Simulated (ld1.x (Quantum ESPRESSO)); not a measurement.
**Pseudopotential generation for Ne (Z = 10): PAW, LDA (PZ), non-relativistic.**

ld1.x (Quantum ESPRESSO) 7.5 was run on this input:

```
&input
   title='Ne', zed=10., rel=0, dft='PZ', iswitch=3,
   config='[He] 2s2 2p4.5 3d-2',
   nld=3, rlderiv=1.50, eminld=-7.0, emaxld=5.0, deld=0.02
 /
 &inputp
   pseudotype=3, lpaw=.true., tm=.true., lloc=-1, rcloc=0.60,
   nlcc=.true., new_core_ps=.true.,
   which_augfun='BG', rmatch_augfun=0.60,
   file_pseudopw='Ne.UPF', file_wfcaegen='ae.wfc', file_wfcncgen='nc.wfc', file_beta='beta', file_chi='chi', file_wfcusgen='us.wfc'
 /
6
2S  1  0   2.00   0.00  0.55  0.65  0.0
2S  1  0   0.00  -3.45  0.55  0.65  0.0
2P  2  1   4.50   0.00  1.05  1.35  0.0
2P  2  1   0.00  -2.85  1.05  1.35  0.0
3D  3  2  -2.00   0.30  0.85  1.00  0.0
3D  3  2  -2.00   1.25  0.85  1.00  0.0
 &test
   configts(1)='2s2 2p4.5'
 /
```

Command:

```bash
ld1.x < Ne.in > Ne.out
```

Output (shortened: banner, matrices, multipoles, cross overlaps and the repeated all-electron block are left out):

```
Program LD1 v.7.5
     --------------------------- All-electron run ----------------------------

     Ne

     atomic number is 10.00
     dft =PZ   lsd =0 sic =0 latt =0  beta=0.20 tr2=1.0E-14
     Exchange-correlation= PZ
                           (   1   1   0   0   0   0   0)
     mesh =1113 r(mesh) =  99.22747 a.u. xmin = -7.00 dx = 0.01250
     1 Ry =  13.60569312 eV

     n l     nl                  e(Ry)          e(Ha)          e(eV)
     1 0     1S 1( 2.00)       -63.2527       -31.6263      -860.5967
     2 0     2S 1( 2.00)        -4.8497        -2.4248       -65.9832
     2 1     2P 1( 4.50)        -3.1808        -1.5904       -43.2763

     final scf error:  9.6E-15 reached in  20 iterations

     Etot =    -253.399794 Ry,    -126.699897 Ha,   -3447.679831 eV

     Ekin =     252.529028 Ry,     126.264514 Ha,    3435.832462 eV
     Encl =    -594.131164 Ry,    -297.065582 Ha,   -8083.566287 eV
     Eh   =     109.786081 Ry,      54.893040 Ha,    1493.715723 eV
     Exc  =     -21.583739 Ry,     -10.791869 Ha,    -293.661729 eV

     normalization and overlap integrals

     s(1S/1S) =  1.000000  <r> =   0.1589  <r2> =    0.0340  r(max) =   0.1038
     s(2S/2S) =  1.000000  <r> =   0.8523  <r2> =    0.8735  r(max) =   0.6686
     s(2P/2P) =  1.000000  <r> =   0.8453  <r2> =    0.9136  r(max) =   0.5900

     ------------------------ End of All-electron run ------------------------

     --------------------- Generating PAW atomic setup --------------------

      Generating local potential from pseudized AE potential:
      Matching radius rcloc =   0.6000

      Local pseudo, rcloc= 0.605 Estimated cut-off energy=    64.27 Ry

      Computing core charge for nlcc:

       r > 0.25 : true rho core
      Core charge pseudized with two Bessel functions
      Integrated core pseudo-charge :   1.49
      Wfc-us  2S rcutus= 0.652  Estimated cut-off energy=   103.81 Ry
      Wfc-us  2S rcutus= 0.652  Estimated cut-off energy=   106.14 Ry
      Wfc-us  2P rcutus= 1.346  Estimated cut-off energy=    44.78 Ry
      Wfc-us  2P rcutus= 1.346  Estimated cut-off energy=    47.78 Ry
      Wfc-us  3D rcutus= 0.997  Estimated cut-off energy=   104.02 Ry
      Wfc-us  3D rcutus= 0.997  Estimated cut-off energy=   104.98 Ry

     Required augmentation: BG   radius:    0.600000
     Message from routine us2paw:
     WARNING: using Bloechl style augmentation functions is not a good idea, as analytical overlap are not implemented in pwscf: use BESSEL or GAUSS instead.
     Message from routine us2paw:
     WARNING: using Bloechl style augmentation functions is not a good idea, as analytical overlap are not implemented in pwscf: use BESSEL or GAUSS instead.
     Message from routine us2paw:
     WARNING: using Bloechl style augmentation functions is not a good idea, as analytical overlap are not implemented in pwscf: use BESSEL or GAUSS instead.
     Message from routine us2paw:
     WARNING: using Bloechl style augmentation functions is not a good idea, as analytical overlap are not implemented in pwscf: use BESSEL or GAUSS instead.
     [... 1 repeated lines left out ...]
     WARNING: using Bloechl style augmentation functions is not a good idea, as analytical overlap are not implemented in pwscf: use BESSEL or GAUSS instead.
     [... 1 repeated lines left out ...]
     WARNING: using Bloechl style augmentation functions is not a good idea, as analytical overlap are not implemented in pwscf: use BESSEL or GAUSS instead.
     [... 1 repeated lines left out ...]
     WARNING: using Bloechl style augmentation functions is not a good idea, as analytical overlap are not implemented in pwscf: use BESSEL or GAUSS instead.
     [... 1 repeated lines left out ...]
     WARNING: using Bloechl style augmentation functions is not a good idea, as analytical overlap are not implemented in pwscf: use BESSEL or GAUSS instead.
     [... 1 repeated lines left out ...]
     WARNING: using Bloechl style augmentation functions is not a good idea, as analytical overlap are not implemented in pwscf: use BESSEL or GAUSS instead.
     [... 1 repeated lines left out ...]
     WARNING: using Bloechl style augmentation functions is not a good idea, as analytical overlap are not implemented in pwscf: use BESSEL or GAUSS instead.
     [... 1 repeated lines left out ...]
     WARNING: using Bloechl style augmentation functions is not a good idea, as analytical overlap are not implemented in pwscf: use BESSEL or GAUSS instead.
     [... 1 repeated lines left out ...]
     WARNING: using Bloechl style augmentation functions is not a good idea, as analytical overlap are not implemented in pwscf: use BESSEL or GAUSS instead.
     [... 1 repeated lines left out ...]
     WARNING: using Bloechl style augmentation functions is not a good idea, as analytical overlap are not implemented in pwscf: use BESSEL or GAUSS instead.
     [... 1 repeated lines left out ...]
     WARNING: using Bloechl style augmentation functions is not a good idea, as analytical overlap are not implemented in pwscf: use BESSEL or GAUSS instead.
     [... 1 repeated lines left out ...]
     WARNING: using Bloechl style augmentation functions is not a good idea, as analytical overlap are not implemented in pwscf: use BESSEL or GAUSS instead.
     [... 1 repeated lines left out ...]
     WARNING: using Bloechl style augmentation functions is not a good idea, as analytical overlap are not implemented in pwscf: use BESSEL or GAUSS instead.
     [... 1 repeated lines left out ...]
     WARNING: using Bloechl style augmentation functions is not a good idea, as analytical overlap are not implemented in pwscf: use BESSEL or GAUSS instead.
     [... 1 repeated lines left out ...]
     WARNING: using Bloechl style augmentation functions is not a good idea, as analytical overlap are not implemented in pwscf: use BESSEL or GAUSS instead.
     [... 1 repeated lines left out ...]
     WARNING: using Bloechl style augmentation functions is not a good idea, as analytical overlap are not implemented in pwscf: use BESSEL or GAUSS instead.
     [... 1 repeated lines left out ...]
     WARNING: using Bloechl style augmentation functions is not a good idea, as analytical overlap are not implemented in pwscf: use BESSEL or GAUSS instead.
     [... 1 repeated lines left out ...]
     WARNING: using Bloechl style augmentation functions is not a good idea, as analytical overlap are not implemented in pwscf: use BESSEL or GAUSS instead.
     [... 1 repeated lines left out ...]
     WARNING: using Bloechl style augmentation functions is not a good idea, as analytical overlap are not implemented in pwscf: use BESSEL or GAUSS instead.
     [... 1 repeated lines left out ...]
     WARNING: using Bloechl style augmentation functions is not a good idea, as analytical overlap are not implemented in pwscf: use BESSEL or GAUSS instead.
     [... 1 repeated lines left out ...]
     WARNING: using Bloechl style augmentation functions is not a good idea, as analytical overlap are not implemented in pwscf: use BESSEL or GAUSS instead.
     [... 1 repeated lines left out ...]
     WARNING: using Bloechl style augmentation functions is not a good idea, as analytical overlap are not implemented in pwscf: use BESSEL or GAUSS instead.
     Gaussians generated with zeta:    84.027778

     Estimated PAW energy =  -77.583762 Ryd

     ------------------- End of pseudopotential generation -------------------

     Computing logarithmic derivative in   1.49733
     Computing logarithmic derivative in   1.49733
     Computing the partial wave expansion
     R is outside the sphere for l=    0 j= 0.00
     R is outside the sphere for l=    0 j= 0.00
     R is outside the sphere for l=    1 j= 0.00
     R is outside the sphere for l=    1 j= 0.00
     R is outside the sphere for l=    2 j= 0.00
     R is outside the sphere for l=    2 j= 0.00

     ---------------------- Testing the pseudopotential ----------------------

     Ne

     atomic number is 10.00   valence charge is  8.00
     dft = SLA  PZ   NOGX NOGC   lsd =0 sic =0 latt =0  beta=0.20 tr2=1.0E-14
     mesh =1113 r(mesh) =  99.22747 xmin = -7.00 dx = 0.01250

     n l     nl             e AE (Ry)        e PS (Ry)    De AE-PS (Ry)
     1 0     2S   1( 2.00)       -4.84968       -4.84968        0.00000
     2 1     2P   1( 4.50)       -3.18075       -3.18075        0.00000

     eps = 1.2E-18  iter =  1

     Etot =    -253.399794 Ry,    -126.699897 Ha,   -3447.679831 eV
     Etotps =   -77.583762 Ry,     -38.791881 Ha,   -1055.580863 eV

     Ekin =      69.586163 Ry,      34.793082 Ha,     946.767986 eV
     Encl =    -171.350780 Ry,     -85.675390 Ha,   -2331.346132 eV
     Ehrt =      45.764593 Ry,      22.882297 Ha,     622.659012 eV
     Ecxc =     -21.583739 Ry,     -10.791869 Ha,    -293.661729 eV
     (Ecc =      -5.955067 Ry,      -2.977533 Ha,     -81.022809 eV)

     ---------------------- End of pseudopotential test ----------------------
```

The ghost test of this file was not conclusive. Its overlap operator is not positive definite in a basis up to 400 Ry (lowest eigenvalue d -4.12), so the file is unfit for use: the generalised eigenproblem breaks down once the basis is large enough, and its test numbers describe a broken file.

Generation and configuration tests took about 1.5 s on one core of a shared server CPU.
